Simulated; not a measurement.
The numbers below are computed, except where a source is named.
Q: Ts0.7+, 116.3 electrons, occupied as [Rn] 5f14 6d(up 5, down 4.3) 7s2 7p5 (fractional occupations, a model configuration). Level of theory: scalar-relativistic Kohn-Sham, r2SCAN, spin-polarised, spherical densities, finite nucleus; open shells are filled with parallel spins first (spin-orbit coupling, left out, can overturn this in heavy ions); meta-GGA in the generalised Kohn-Sham scheme; Fermi nuclear charge, rms radius 6.13 fm (estimated from 0.836 A^(1/3) + 0.57 fm) (a radial shooting solver on a logarithmic mesh with Libxc functionals). Some entries of the table are withheld. Estimate them.

orbital  occ.  eigenvalue (Ry)  r(max) (bohr)  <1/r> (bohr^-1)
1s up       1        -15985.81       0.004615            211.8
1s down     1        -15985.81       0.004615            211.8
2s up       1        -3335.239        0.03126            49.94
2s down     1        -3335.234        0.03126            49.94
2p up       3        -2417.673        0.02995            33.38
2p down     3        -2417.668        0.02995            33.38
3s up       1        -906.6522        0.09146            17.52
3s down     1        -906.6504        0.09146            17.52
3p up       3        -663.0313         0.1017            13.10
3p down     3        -663.0295         0.1017            13.10
3d up       5        -528.7378        0.08485            11.66
3d down     5        -528.7342        0.08485            11.66
4s up       1        -267.0111         0.2033            7.605
4s down     1        -267.0066         0.2033            7.605
4p up       3        -188.2626         0.2316            5.996
4p down     3        -188.2596         0.2316            5.996
4d up       5        -137.0883         0.2349            5.328
4d down     5        -137.0842         0.2349            5.328
4f up       7        -91.47250         0.1975            4.944
4f down     7        -91.46809         0.1975            4.944
5s up       1        -73.71336         0.4040            3.601
5s down     1        -73.70081         0.4040            3.601
5p up       3        -47.38517         0.4685            2.884
5p down     3        -47.37521         0.4686            2.884
5d up       5        -28.35880         0.5134            2.476
5d down     5        -28.34971         0.5134            2.476
6s up       1        -16.02160         0.7851            1.692
6s down     1        -15.99469         0.7848            1.694
5f up       7        -11.13908         0.5548            2.068
5f down     7        -11.12618         0.5548            2.068
6p up       3         -8.40696         0.9541            1.297
6p down     3         -8.36262         0.9536            1.298
6d up       5         -2.98277            (1)              (2)
6d down   4.3         -2.92824            (3)              (4)
7s up       1         -2.41827          1.666           0.7065
7s down     1         -2.34990          1.662           0.7086
7p up       3         -0.92309          2.286              (5)
7p down     2         -0.85709          2.292              (6)

A: 
(1) 6d up r(max) (bohr): 1.174
(2) 6d up <1/r> (bohr^-1): 0.9720
(3) 6d down r(max) (bohr): 1.173
(4) 6d down <1/r> (bohr^-1): 0.9739
(5) 7p up <1/r> (bohr^-1): 0.4781
(6) 7p down <1/r> (bohr^-1): 0.4735

Time and hardware: the calculation behind this took 0.44 s of wall time on one thread (processor not recorded).
